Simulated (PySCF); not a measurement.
PySCF input file for Al(H)(OH)(nPr) (C3H9AlO), SMILES CC[CH2][AlH][OH], PBE/def2-TZVP. Geometry: B3LYP-D3(BJ)/def2-SVP. The structure was generated by enumeration; whether it is a known compound was not checked. The values are those of a single conformer.

```python
import numpy as np
from pyscf import gto, scf, dft, lo
from pyscf.data import radii
from pyscf.prop.polarizability import rks as pol

mol = gto.M(
    atom='''
    Al   -0.44020150    1.20380413    0.57666225
    H    -2.00597993    1.31901172    0.82532583
    O     0.56754201    2.50826195    1.03582099
    H     0.27341632    3.32966409    1.43971686
    C     0.43766119   -0.34638344   -0.23277180
    C    -0.46819707   -1.53716140   -0.58723684
    C     0.28199870   -2.70964684   -1.22127336
    H     1.24499878   -0.67271414    0.45153607
    H     0.97171059    0.00537311   -1.13739465
    H    -0.99286359   -1.89149991    0.31890639
    H    -1.26956373   -1.20718999   -1.27335661
    H     0.78250585   -2.39996442   -2.15410021
    H    -0.39336392   -3.54671791   -1.46355342
    H     1.06264590   -3.09236176   -0.54256558
    ''',
    basis='def2-TZVP',
    charge=0,
    spin=0,
    max_memory=1600,
    verbose=4,
)
mf = dft.RKS(mol, xc='pbe').density_fit(auxbasis='def2-universal-jkfit')
mf.grids.level = 3
mf.conv_tol = 1e-10
mf.max_cycle = 100
mf.kernel()
mf.analyze()

# [left out here: the lines that compute and print the populations, bond orders and multipoles]
```

It prints:

```
[...]
MO #169 energy= 3.2556069548662    occ= 0
MO #170 energy= 3.27581103065787   occ= 0
MO #171 energy= 3.30507619739527   occ= 0
MO #172 energy= 3.33550176321854   occ= 0
MO #173 energy= 3.40343963606649   occ= 0
MO #174 energy= 3.43267875047366   occ= 0
MO #175 energy= 3.44042895669695   occ= 0
MO #176 energy= 3.4834483270571    occ= 0
MO #177 energy= 3.49978457491925   occ= 0
MO #178 energy= 3.62958529773521   occ= 0
MO #179 energy= 3.69617885581405   occ= 0
MO #180 energy= 3.69921976335863   occ= 0
MO #181 energy= 3.75419882664252   occ= 0
MO #182 energy= 3.79690379604311   occ= 0
MO #183 energy= 3.8495888476331    occ= 0
MO #184 energy= 3.906232658146     occ= 0
MO #185 energy= 3.97068341183082   occ= 0
MO #186 energy= 3.9938463234576    occ= 0
MO #187 energy= 4.14312518798762   occ= 0
MO #188 energy= 4.20361368935981   occ= 0
MO #189 energy= 4.25202018934063   occ= 0
MO #190 energy= 4.35880261487426   occ= 0
MO #191 energy= 4.44247833000274   occ= 0
MO #192 energy= 4.46385630317915   occ= 0
MO #193 energy= 4.4976872853493    occ= 0
MO #194 energy= 4.72841109538704   occ= 0
MO #195 energy= 4.75183932193146   occ= 0
MO #196 energy= 5.02139593161243   occ= 0
MO #197 energy= 5.04045419647413   occ= 0
MO #198 energy= 5.05919610972235   occ= 0
MO #199 energy= 5.07357241167788   occ= 0
MO #200 energy= 5.31344250171477   occ= 0
MO #201 energy= 5.35533869205353   occ= 0
MO #202 energy= 6.118327982216     occ= 0
MO #203 energy= 6.24216080072604   occ= 0
MO #204 energy= 6.39332530392479   occ= 0
MO #205 energy= 6.40095838157877   occ= 0
MO #206 energy= 6.59627211942549   occ= 0
MO #207 energy= 6.91253803836632   occ= 0
MO #208 energy= 7.79923968077458   occ= 0
MO #209 energy= 9.06847593054609   occ= 0
MO #210 energy= 9.27530293334603   occ= 0
MO #211 energy= 9.54893565986175   occ= 0
MO #212 energy= 21.9877045684317   occ= 0
MO #213 energy= 22.0424651758859   occ= 0
MO #214 energy= 22.1230689039861   occ= 0
MO #215 energy= 43.0491522455      occ= 0
 ** Mulliken pop on meta-lowdin orthogonal AOs  **
 ** Mulliken pop  **
pop of  0 Al 1s           1.99997
pop of  0 Al 2s           1.99942
pop of  0 Al 3s           0.88568
pop of  0 Al 4s           0.00410
pop of  0 Al 5s           0.00020
pop of  0 Al 2px          1.99974
pop of  0 Al 2py          1.99973
pop of  0 Al 2pz          1.99966
pop of  0 Al 3px          0.60468
pop of  0 Al 3py          0.38367
pop of  0 Al 3pz          0.25707
pop of  0 Al 4px          0.00875
pop of  0 Al 4py          0.00561
pop of  0 Al 4pz          0.00214
pop of  0 Al 5px          0.00051
pop of  0 Al 5py          0.00018
pop of  0 Al 5pz          0.00013
pop of  0 Al 6px          0.00039
pop of  0 Al 6py          0.00041
pop of  0 Al 6pz          0.00015
pop of  0 Al 3dxy         0.00592
pop of  0 Al 3dyz         0.00580
pop of  0 Al 3dz^2        0.00383
pop of  0 Al 3dxz         0.00386
pop of  0 Al 3dx2-y2      0.00911
pop of  0 Al 4dxy         0.00114
pop of  0 Al 4dyz         0.00041
pop of  0 Al 4dz^2        0.00028
pop of  0 Al 4dxz         0.00042
pop of  0 Al 4dx2-y2      0.00171
pop of  0 Al 4f-3         0.00037
pop of  0 Al 4f-2         0.00021
pop of  0 Al 4f-1         0.00049
pop of  0 Al 4f+0         0.00035
pop of  0 Al 4f+1         0.00014
pop of  0 Al 4f+2         0.00029
pop of  0 Al 4f+3         0.00041
pop of  1 H 1s            1.15405
pop of  1 H 2s            0.00171
pop of  1 H 3s            0.00133
pop of  1 H 2px           0.00259
pop of  1 H 2py           0.00009
pop of  1 H 2pz           0.00010
pop of  2 O 1s            1.99993
pop of  2 O 2s            1.63293
pop of  2 O 3s            0.00224
pop of  2 O 4s            0.00078
pop of  2 O 5s            0.00008
pop of  2 O 2px           1.82694
pop of  2 O 2py           1.51025
pop of  2 O 2pz           1.74973
pop of  2 O 3px           0.00556
pop of  2 O 3py           0.00362
pop of  2 O 3pz           0.00443
pop of  2 O 4px           0.00048
pop of  2 O 4py           0.00038
pop of  2 O 4pz           0.00015
pop of  2 O 3dxy          0.00290
pop of  2 O 3dyz          0.00118
pop of  2 O 3dz^2         0.00105
pop of  2 O 3dxz          0.00179
pop of  2 O 3dx2-y2       0.00140
pop of  2 O 4dxy          0.00034
pop of  2 O 4dyz          0.00011
pop of  2 O 4dz^2         0.00014
pop of  2 O 4dxz          0.00019
pop of  2 O 4dx2-y2       0.00013
pop of  2 O 4f-3          0.00012
pop of  2 O 4f-2          0.00017
pop of  2 O 4f-1          0.00015
pop of  2 O 4f+0          0.00016
pop of  2 O 4f+1          0.00001
pop of  2 O 4f+2          0.00021
pop of  2 O 4f+3          0.00021
pop of  3 H 1s            0.64078
pop of  3 H 2s            0.00568
pop of  3 H 3s            0.00604
pop of  3 H 2px           0.00159
pop of  3 H 2py           0.00072
pop of  3 H 2pz           0.00138
pop of  4 C 1s            1.99985
pop of  4 C 2s            1.07036
pop of  4 C 3s            0.00108
pop of  4 C 4s            0.00233
pop of  4 C 5s            0.00025
pop of  4 C 2px           1.13106
pop of  4 C 2py           1.15164
pop of  4 C 2pz           1.13480
pop of  4 C 3px           0.00231
pop of  4 C 3py           0.00134
pop of  4 C 3pz           0.00106
pop of  4 C 4px           0.00034
pop of  4 C 4py           0.00072
pop of  4 C 4pz           0.00025
pop of  4 C 3dxy          0.00076
pop of  4 C 3dyz          0.00042
pop of  4 C 3dz^2         0.00026
pop of  4 C 3dxz          0.00075
pop of  4 C 3dx2-y2       0.00037
pop of  4 C 4dxy          0.00033
pop of  4 C 4dyz          0.00023
pop of  4 C 4dz^2         0.00017
pop of  4 C 4dxz          0.00037
pop of  4 C 4dx2-y2       0.00029
pop of  4 C 4f-3          0.00008
pop of  4 C 4f-2          0.00065
pop of  4 C 4f-1          0.00010
pop of  4 C 4f+0          0.00008
pop of  4 C 4f+1          0.00042
pop of  4 C 4f+2          0.00005
pop of  4 C 4f+3          0.00024
pop of  5 C 1s            1.99985
pop of  5 C 2s            1.00388
pop of  5 C 3s            0.00182
pop of  5 C 4s            0.00041
pop of  5 C 5s            0.00002
pop of  5 C 2px           1.05818
pop of  5 C 2py           1.00713
pop of  5 C 2pz           1.09300
pop of  5 C 3px           0.00188
pop of  5 C 3py           0.00158
pop of  5 C 3pz           0.00169
pop of  5 C 4px           0.00051
pop of  5 C 4py           0.00044
pop of  5 C 4pz           0.00034
pop of  5 C 3dxy          0.00084
pop of  5 C 3dyz          0.00052
pop of  5 C 3dz^2         0.00047
pop of  5 C 3dxz          0.00095
pop of  5 C 3dx2-y2       0.00047
pop of  5 C 4dxy          0.00017
pop of  5 C 4dyz          0.00022
pop of  5 C 4dz^2         0.00010
pop of  5 C 4dxz          0.00024
pop of  5 C 4dx2-y2       0.00019
pop of  5 C 4f-3          0.00007
pop of  5 C 4f-2          0.00064
pop of  5 C 4f-1          0.00011
pop of  5 C 4f+0          0.00010
pop of  5 C 4f+1          0.00042
pop of  5 C 4f+2          0.00006
pop of  5 C 4f+3          0.00023
pop of  6 C 1s            1.99985
pop of  6 C 2s            1.03886
pop of  6 C 3s            0.00214
pop of  6 C 4s            0.00085
pop of  6 C 5s            0.00003
pop of  6 C 2px           1.10452
pop of  6 C 2py           1.07109
pop of  6 C 2pz           1.11114
pop of  6 C 3px           0.00197
pop of  6 C 3py           0.00195
pop of  6 C 3pz           0.00173
pop of  6 C 4px           0.00029
pop of  6 C 4py           0.00036
pop of  6 C 4pz           0.00027
pop of  6 C 3dxy          0.00104
pop of  6 C 3dyz          0.00053
pop of  6 C 3dz^2         0.00045
pop of  6 C 3dxz          0.00095
pop of  6 C 3dx2-y2       0.00028
pop of  6 C 4dxy          0.00020
pop of  6 C 4dyz          0.00012
pop of  6 C 4dz^2         0.00013
pop of  6 C 4dxz          0.00019
pop of  6 C 4dx2-y2       0.00010
pop of  6 C 4f-3          0.00009
pop of  6 C 4f-2          0.00079
pop of  6 C 4f-1          0.00011
pop of  6 C 4f+0          0.00010
pop of  6 C 4f+1          0.00049
pop of  6 C 4f+2          0.00004
pop of  6 C 4f+3          0.00032
pop of  7 H 1s            0.87301
pop of  7 H 2s            0.00331
pop of  7 H 3s            0.00220
pop of  7 H 2px           0.00037
pop of  7 H 2py           0.00018
pop of  7 H 2pz           0.00030
pop of  8 H 1s            0.87323
pop of  8 H 2s            0.00326
pop of  8 H 3s            0.00219
pop of  8 H 2px           0.00027
pop of  8 H 2py           0.00025
pop of  8 H 2pz           0.00034
pop of  9 H 1s            0.89348
pop of  9 H 2s            0.00338
pop of  9 H 3s            0.00226
pop of  9 H 2px           0.00021
pop of  9 H 2py           0.00018
pop of  9 H 2pz           0.00040
pop of  10 H 1s           0.89306
pop of  10 H 2s           0.00339
pop of  10 H 3s           0.00226
pop of  10 H 2px          0.00037
pop of  10 H 2py          0.00015
pop of  10 H 2pz          0.00028
pop of  11 H 1s           0.88434
pop of  11 H 2s           0.00347
pop of  11 H 3s           0.00228
pop of  11 H 2px          0.00018
pop of  11 H 2py          0.00009
pop of  11 H 2pz          0.00042
pop of  12 H 1s           0.88244
pop of  12 H 2s           0.00355
pop of  12 H 3s           0.00227
pop of  12 H 2px          0.00025
pop of  12 H 2py          0.00037
pop of  12 H 2pz          0.00008
pop of  13 H 1s           0.88427
pop of  13 H 2s           0.00347
pop of  13 H 3s           0.00228
pop of  13 H 2px          0.00033
pop of  13 H 2py          0.00012
pop of  13 H 2pz          0.00023
 [note: PySCF takes these on meta-Lowdin orbitals]
 ** Mulliken atomic charges  **
charge of    0Al =      0.81306
charge of    1H =     -0.15987
charge of    2O =     -0.74778
charge of    3H =      0.34380
charge of    4C =     -0.50296
charge of    5C =     -0.17650
charge of    6C =     -0.34100
charge of    7H =      0.12063
charge of    8H =      0.12046
charge of    9H =      0.10008
charge of   10H =      0.10049
charge of   11H =      0.10924
charge of   12H =      0.11104
charge of   13H =      0.10930
Dipole moment(X, Y, Z, Debye): -0.45399,  0.19684,  0.14263
Mulliken charges [ 0.4363 -0.0976 -0.5076  0.3003 -0.3776 -0.1743 -0.3339  0.1171  0.1151
  0.0968  0.0976  0.1064  0.1148  0.1066] spin [0. 0. 0. 0. 0. 0. 0. 0. 0. 0. 0. 0. 0. 0.]
lowdin charges [ 0.1667 -0.113  -0.1231  0.173  -0.4031 -0.3208 -0.3265  0.1558  0.1558
  0.1373  0.1376  0.1203  0.1198  0.1203] spin [0. 0. 0. 0. 0. 0. 0. 0. 0. 0. 0. 0. 0. 0.]
meta_lowdin charges [ 0.8131 -0.1599 -0.7478  0.3438 -0.503  -0.1765 -0.341   0.1206  0.1205
  0.1001  0.1005  0.1092  0.111   0.1093] spin [0. 0. 0. 0. 0. 0. 0. 0. 0. 0. 0. 0. 0. 0.]
IAO charges [ 0.9827 -0.2231 -0.794   0.3602 -0.6353 -0.2362 -0.4243  0.1484  0.1482
  0.1286  0.129   0.1378  0.1399  0.1379] spin [0. 0. 0. 0. 0. 0. 0. 0. 0. 0. 0. 0. 0. 0.]
bond order Al1-H2: Mayer 0.926, Wiberg (Lowdin) 0.922
bond order Al1-O3: Mayer 1.233, Wiberg (Lowdin) 1.727
bond order Al1-H4: Mayer 0.028, Wiberg (Lowdin) 0.113
bond order O3-H4: Mayer 0.891, Wiberg (Lowdin) 1.025
bond order Al1-C5: Mayer 0.957, Wiberg (Lowdin) 1.085
bond order Al1-C6: Mayer 0.037, Wiberg (Lowdin) 0.189
bond order C5-C6: Mayer 1.018, Wiberg (Lowdin) 1.261
bond order C5-C7: Mayer -0.005, Wiberg (Lowdin) 0.151
bond order C6-C7: Mayer 0.998, Wiberg (Lowdin) 1.300
bond order Al1-H8: Mayer 0.025, Wiberg (Lowdin) 0.111
bond order C5-H8: Mayer 0.930, Wiberg (Lowdin) 0.823
bond order Al1-H9: Mayer 0.026, Wiberg (Lowdin) 0.112
bond order C5-H9: Mayer 0.929, Wiberg (Lowdin) 0.822
bond order C6-H10: Mayer 0.953, Wiberg (Lowdin) 0.843
bond order C6-H11: Mayer 0.953, Wiberg (Lowdin) 0.842
bond order C7-H12: Mayer 0.967, Wiberg (Lowdin) 0.905
bond order C7-H13: Mayer 0.964, Wiberg (Lowdin) 0.907
bond order C7-H14: Mayer 0.967, Wiberg (Lowdin) 0.905
dipole / D [-0.454   0.1968  0.1426] traceless quadrupole (Buckingham) / D A [[-7.1818 -2.3852  0.306 ]
 [-2.3852  3.6873  0.4519]
 [ 0.306   0.4519  3.4945]]
ESP charges [ 0.8043 -0.297  -0.7885  0.4137 -0.2863  0.2756 -0.3758  0.0526  0.0526
 -0.0501 -0.053   0.0825  0.0874  0.0818]
Isotropic polarizability 69.9223153998
Polarizability anisotropy 17.3777267018
 [note: in bohr^3; PySCF takes this anisotropy from the diagonal elements only, so it depends on the axes; with the off-diagonal elements (yz = 10.6) the rotation-invariant anisotropy is larger]
```

The run converged.

Cost: around 80 core-seconds (rough).
